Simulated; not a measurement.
Total energies of `FC1([TeH])CO1`.

Cartesian coordinates in Å:
```
F -0.404 1.286 1.050
C 0.002 0.289 0.230
Te 2.063 -0.210 0.499
C -0.990 -0.689 -0.191
O -0.515 0.372 -1.038
H 2.543 1.203 -0.222
H -0.690 -1.690 -0.488
H -2.009 -0.561 0.161
```

Total charge 0; spin multiplicity 1. Correlated methods include outer-core shells of Te, which these sets cover unevenly. Te takes the def2 core potential. The structure was optimised at the PBE0-D4/def2-TZVP level. Basis def2-TZVPP.

RPA on PBE orbitals: Hartree–Fock energy of these orbitals -518.75336 Eh, correlation -1.83756 Eh (frozen core).

```json
{"functional": "PBE", "energy without D4 (Eh)": "-520.87899", "D4 term (kJ/mol)": "-17.7"}
{"functional": "revPBE", "energy without D4 (Eh)": "-521.12146", "D4 term (kJ/mol)": "-54.6"}
{"functional": "BLYP", "energy without D4 (Eh)": "-521.04913", "D4 term (kJ/mol)": "-39.5"}
{"functional": "B97M-V", "energy without D4 (Eh)": "-521.08538", "D4 term (kJ/mol)": "–"}
{"functional": "B3LYP", "energy without D4 (Eh)": "-521.23916", "D4 term (kJ/mol)": "-28.9"}
{"functional": "r2SCANh", "energy without D4 (Eh)": "-521.10824", "D4 term (kJ/mol)": "-4.4"}
{"functional": "r2SCAN0", "energy without D4 (Eh)": "-521.06928", "D4 term (kJ/mol)": "-4.8"}
{"functional": "HSE06 (plane-wave form)", "energy without D4 (Eh)": "-520.88344", "D4 term (kJ/mol)": "-13.9"}
{"functional": "BHLYP", "energy without D4 (Eh)": "-520.96342", "D4 term (kJ/mol)": "-22.5"}
{"functional": "LC-ωPBE", "energy without D4 (Eh)": "-521.03676", "D4 term (kJ/mol)": "–"}
{"functional": "ωB97X-V", "energy without D4 (Eh)": "-521.05640", "D4 term (kJ/mol)": "–"}
{"functional": "ωB97M-V", "energy without D4 (Eh)": "-521.04666", "D4 term (kJ/mol)": "–"}
{"functional": "B2PLYP", "energy without D4 (Eh)": "-520.80273", "D4 term (kJ/mol)": "–"}
{"functional": "PBE-QIDH", "energy without D4 (Eh)": "-520.69466", "D4 term (kJ/mol)": "–"}
```

(1) Give the same for LDA (SPW92), r2SCAN, PBE0, CAM-B3LYP. (Best estimate.)

B3LYP takes the VWN-RPA correlation (the form of Gaussian; ORCA's B3LYP/G). HSE06 is the plane-wave form, built on full-range PBE exchange. The double hybrids freeze the cores in their second-order part.

Answers

(1) Computed: 
| functional | energy without D4 (Eh) | D4 term (kJ/mol) |
| --- | --- | --- |
| LDA (SPW92) | -518.89098 | – |
| r2SCAN | -521.13517 | -4.1 |
| PBE0 | -520.89665 | -14.9 |
| CAM-B3LYP | -521.05779 | -15.1 |

LC-ωPBE has ω = 0.4 bohr⁻¹.

Wall-clock times of runs on this molecule (8 atoms): LC-wPBE/def2-TZVPP single point, 2.2 s; PBE0-D4/def2-TZVPP single point, 2.6 s; wB97X-V/def2-TZVPP single point, 6.5 s; wB97M-V/def2-TZVPP single point, 10 s; PBE0-D4/def2-TZVP relaxation, 38 s; PBE0-D4/def2-TZVP vibrational analysis, 2 min. They ran on 4 threads of Arm Neoverse V1. The hosts were shared with other jobs. The program was a development build.
